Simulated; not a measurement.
Input file for `C[SiH]([O])O` radical:

```yaml
crystal:
  periodic: [false, false, false]
  atoms:
    - {symbol: C, position_ang: [0.244356, 1.230468, -0.090278]}
    - {symbol: Si, position_ang: [-0.272069, -0.516141, 0.245179]}
    - {symbol: O, position_ang: [0.027694, -0.967482, 1.805052]}
    - {symbol: O, position_ang: [0.447190, -1.433417, -0.906313]}
    - {symbol: H, position_ang: [-0.251138, 1.915089, 0.599469]}
    - {symbol: H, position_ang: [-0.014581, 1.504557, -1.115110]}
    - {symbol: H, position_ang: [1.325009, 1.334108, 0.027468]}
    - {symbol: H, position_ang: [-1.754218, -0.729272, 0.277110]}
    - {symbol: H, position_ang: [0.336356, -2.384209, -0.859574]}
basis:
  gaussian: {orbitals: def2-TZVPP}
magnetization: {spin_polarized: true, initial_magnetization: 1}
correlation: {method: ccsd_t}
scf: {omitted_lower_state_checks: [cluster_reference]}
output: {orbitals: {seedname: orbitals}}
```

```sh
$ dft run in.yaml --threads 4 --pin off --events-out ev --progress --plain --max-ram 10444MiB
```

The program prints (abridged):

```
Functional definition: HF
  name "HF"
  cite "Fock, Z. Phys. 61, 126 (1930) doi:10.1007/BF01340294"
  parent pbe
  exchange = exact_x
  correlation = 0
these checks for a lower state are left out or cut short: cluster_reference
1211 factors; integrals over basis functions are off by at most 1.0e-3 eV
mean field evaluation 1: about -13041.2528 eV, gradient 3.9e1 eV
mean field evaluation 2: about -13041.2559 eV, gradient 3.9e1 eV
mean field evaluation 4: about -13049.2219 eV, gradient 6.4e0 eV
mean field evaluation 8: about -13050.4339 eV, gradient 6.4e-1 eV
mean field evaluation 16: about -13050.4538 eV, gradient 5.6e-2 eV
mean field evaluation 32: about -13050.3537 eV, gradient 3.3e-1 eV
mean field evaluation 64: about -13050.4525 eV, gradient 5.3e-2 eV
mean field -13050.45382626 eV, -479.5953321998 hartree, gradient 2.2e-6 eV, S^2 0.757708; 5 other end points of the search recorded, 0 dependent functions left out
8 core orbitals not correlated: weight in the atoms' cores, before any rotation towards them, 1.000 or more for the frozen orbitals, at most 0.000 for the correlated occupied ones
reference -13050.45382626 eV, -479.5953321998 hartree; 13, 12 occupied and 184, 185 virtual orbitals, 1211 factors
second order -19.68324192 eV of doubles, -0.00000000 eV of singles
cycle   1  -20.20787973 eV  change   -5.2e-1 eV  update   9.1e-2
cycle   2  -20.65359308 eV  change   -4.5e-1 eV  update   2.8e-2
cycle   3  -20.76183869 eV  change   -1.1e-1 eV  update   1.8e-2
cycle   4  -20.75885471 eV  change    3.0e-3 eV  update   9.2e-3
cycle   5  -20.76263889 eV  change   -3.8e-3 eV  update   6.2e-3
cycle   6  -20.76770062 eV  change   -5.1e-3 eV  update   2.6e-3
cycle   7  -20.76825586 eV  change   -5.6e-4 eV  update   1.4e-3
cycle   8  -20.76832025 eV  change   -6.4e-5 eV  update   8.2e-4
cycle   9  -20.76843903 eV  change   -1.2e-4 eV  update   6.4e-4
cycle  10  -20.76805128 eV  change    3.9e-4 eV  update   5.5e-4
cycle  11  -20.76838857 eV  change   -3.4e-4 eV  update   4.8e-4
cycle  12  -20.76848253 eV  change   -9.4e-5 eV  update   4.0e-4
cycle  13  -20.76863186 eV  change   -1.5e-4 eV  update   3.5e-4
cycle  14  -20.76866271 eV  change   -3.1e-5 eV  update   3.2e-4
cycle  15  -20.76850476 eV  change    1.6e-4 eV  update   2.9e-4
cycle  16  -20.76850589 eV  change   -1.1e-6 eV  update   2.5e-4
cycle  17  -20.76863314 eV  change   -1.3e-4 eV  update   1.9e-4
cycle  18  -20.76862471 eV  change    8.4e-6 eV  update   1.2e-4
cycle  19  -20.76866356 eV  change   -3.9e-5 eV  update   6.9e-5
cycle  20  -20.76867050 eV  change   -6.9e-6 eV  update   2.8e-5
perturbative correction -0.71181548 eV, -0.0261587363 hartree
Total energy: -13071.93431224 eV, -480.3847254996 hartree
Checks for a lower state left out: cluster_reference
```

It took 3.1 min on 4 threads of an AMD EPYC 7B13 on a shared host, with 7.2 GiB of host memory at the peak.

The correlation energy is -21.480 eV, 3.3 % of it from (T); the T1 diagnostic reads 0.0177.
